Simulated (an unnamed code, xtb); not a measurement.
## CBeOS: 3 structures ranked

3 gas-phase structures of CBeOS, found in a search over its isomers (lower ones may exist). Each was relaxed with GFN2-xTB:

A. a singlet given by its coordinates
B. a singlet given by its coordinates
C. `S=[C]1[Be][O]1`, a singlet

B (Å):

```xyz
4

C     0.5502    0.3196   -0.7019
Be    0.1632    0.6516   -2.2706
O     0.6768   -0.0401    0.3908
S    -1.0792   -0.6679   -1.8942
```

Close contacts (Å): C1–Be2 1.65, C1–O3 1.16, C1–S4 2.25, Be2–S4 1.85.

A (Å):

```
atom    x (Å)    y (Å)    z (Å)
   C  -0.7126  -0.6488  -0.0178
  Be   0.7365   0.3909   0.7047
   O   0.5248  -0.8819  -0.1051
   S  -1.2093   0.7397   0.8270
```

Close contacts (Å): C1–Be2 1.92, C1–O3 1.26, C1–S4 1.70, Be2–O3 1.52, Be2–S4 1.98.

Task: Make a reasoned guess at their ranking by r2SCAN-D4/def2-SVP single-point energy.

Result: Calculated order at r2SCAN-D4/def2-SVP: B (0.0), A (21.8), C (29.5) kcal/mol.

Energies above the lowest of each column, in kcal/mol:

```json
{"structure": "B", "GFN2-xTB": "0.0", "HF/STO-3G": "0.0", "r2SCAN-D4/def2-SVP": "0.0"}
{"structure": "A", "GFN2-xTB": "4.1", "HF/STO-3G": "2.3", "r2SCAN-D4/def2-SVP": "21.8"}
{"structure": "C", "GFN2-xTB": "9.1", "HF/STO-3G": "33.9", "r2SCAN-D4/def2-SVP": "29.5"}
```

Every level run on B puts it lowest or level with the lowest. Frequencies (B3LYP-D4/def2-TZVP) were run for B alone.

Programs: unnamed code, xtb 6.7.1.

Wall time of the runs with 4 atoms in the input: unnamed code (10 runs), 0.08 to 25 s each. They ran on 2 threads of Arm Neoverse V1. Each time covers all that its run computed. The hosts were shared, so the times are rough. The unnamed code was a development build.
